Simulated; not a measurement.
Species: the neptunium ion Np15+. Configuration: [Xe] 4f14 5d10.

Method: scalar-relativistic Kohn-Sham, LDA (Slater exchange, VWN5 correlation), spin-polarised, spherical densities, finite nucleus; Fermi nuclear charge, rms radius 5.7436 fm; computed with a radial shooting solver on a logarithmic mesh with Libxc functionals.

Energy parts (eV):
| part | energy |
|---|---|
| total | -780243.10 |
| kinetic | 920433.75 |
| electron-nucleus | -1957506.70 |
| Hartree | 269274.60 |
| exchange-correlation | -12444.75 |

Orbitals (lengths in bohr, moments of r in powers of bohr; r(max) is where P^2 peaks):
\begin{tabular}{lrrrr}
orbital & occ. & eigenvalue (eV) & <r> & r(max) \\ \hline
1s & 2 & -119199.1 & 0.01345 & 0.007980 \\
2s & 2 & -22596.18 & 0.05643 & 0.04755 \\
2p & 6 & -18769.16 & 0.05270 & 0.04072 \\
3s & 2 & -5920.676 & 0.1456 & 0.1346 \\
3p & 6 & -4860.532 & 0.1500 & 0.1376 \\
3d & 10 & -3951.212 & 0.1365 & 0.1125 \\
4s & 2 & -1709.043 & 0.3147 & 0.2994 \\
4p & 6 & -1362.181 & 0.3392 & 0.3204 \\
4d & 10 & -1017.280 & 0.3515 & 0.3232 \\
4f & 14 & -653.8131 & 0.3459 & 0.2795 \\
5s & 2 & -575.5404 & 0.6457 & 0.6175 \\
5p & 6 & -464.7916 & 0.7204 & 0.6840 \\
5d & 10 & -347.5623 & 0.8177 & 0.7630 \\
6s & 0 & -266.0272 & 1.225 & 1.205 \\
5f & 0 & -232.8801 & 0.9914 & 0.8985 \\
6p & 0 & -226.7865 & 1.364 & 1.349 \\
6d & 0 & -182.2354 & 1.563 & 1.555 \\
\end{tabular}

The highest occupied level is 5d at -347.56 eV. The electron density at the nucleus is 7.43e+06 e/bohr^3 (large components only). The density falls to 0.001 e/bohr^3 at r = 1.96 bohr.

The calculation behind this took 14 s of wall time on one thread (processor not recorded).
